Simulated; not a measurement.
Reactions of CH7NSiZn (`C[N]([SiH3])[ZnH]`).

Calculated with an electronic-structure code (gas phase, PBE0-D4/def2-TZVP geometries, no zero-point term in ΔE). CBS: MP2 limit from def2 TZ/QZ plus the TZ coupled-cluster correction, frozen cores. This one scheme is used for every species. DFT in def2-TZVPP. def2 core potentials past Kr. For Br, In outer-core shells are correlated without core-valence functions, which leaves a few kJ/mol of doubt a bond. Scalar relativity is left out up to krypton. One conformer a species, not always the lowest.

| reaction | r2SCAN-D4 (kcal/mol) | ωB97X-V (kcal/mol) | CCSD(T)/CBS(def2) (kcal/mol) |
| --- | --- | --- | --- |
| `C[N]([SiH3])[ZnH]` + `N=C(O)O` → `OC(O)=[N][ZnH]` + `CN[SiH3]` | -1.9 | -2.1 | -1.2 |
| `C[N]([SiH3])[ZnH]` + `O=C[SiH]1N[SiH2]1` → `[ZnH][SiH]1N[SiH2]1` + `CN([SiH3])C=O` | -17.6 | -16.4 | -14.2 |
| `C[N]([SiH3])[ZnH]` + CH₃OH → `C[O][ZnH]` + `CN[SiH3]` | -2.7 | -3.1 | -1.9 |
| `C[N]([SiH3])[ZnH]` + NH₃ → `[NH2][ZnH]` + `CN[SiH3]` | 3.1 | 2.2 | 3.3 |
| `C[N]([SiH3])[ZnH]` + `C[O][In]([OH])[SH]` → `C[O][In]([SH])[O][SiH3]` + `C[NH][ZnH]` | -9.5 | -10.3 | -10.1 |
| `C[N]([SiH3])[ZnH]` → `[CH3][Zn][SiH2]N` | -11.7 | -10.4 | -11.5 |
| `C[N]([SiH3])[ZnH]` + `COB(N)Br` → `NB(Br)O[SiH3]` + `C[N](C)[ZnH]` | -12.6 | -12.2 | -12.6 |
| `C[N]([SiH3])[ZnH]` → `N[CH2][Zn][SiH3]` | 21.1 | 22.6 | 22.6 |
| `C[N]([SiH3])[ZnH]` → `C[NH][ZnH]` + `[SiH2]` | 75.6 | 73.1 | 71.5 |
| `C[N]([SiH3])[ZnH]` + `FC1CC1` → `F[C@H]1C[C@@H]1[ZnH]` + `CN[SiH3]` | 11.7 | 11.2 | 11.7 |

Largest T1 diagnostic: 0.017, for `C[O][ZnH]`.

Wall-clock times of runs on species here (3 to 13 atoms): PBE0-D4/def2-TZVPP single point (22 runs), 0.25 to 12 s each on 2 to 4 threads, plus one NVIDIA H100 GPU for one of the runs; PBE0-D4/def2-TZVP vibrational analysis (19 runs), 0.9 s to 3.4 min each on 2 to 4 threads, plus one NVIDIA H100 GPU for one of the runs. They ran on various AMD EPYC, Arm Neoverse and Intel Xeon processors (where recorded). Some hosts and some GPUs were shared, and the program was a development build.
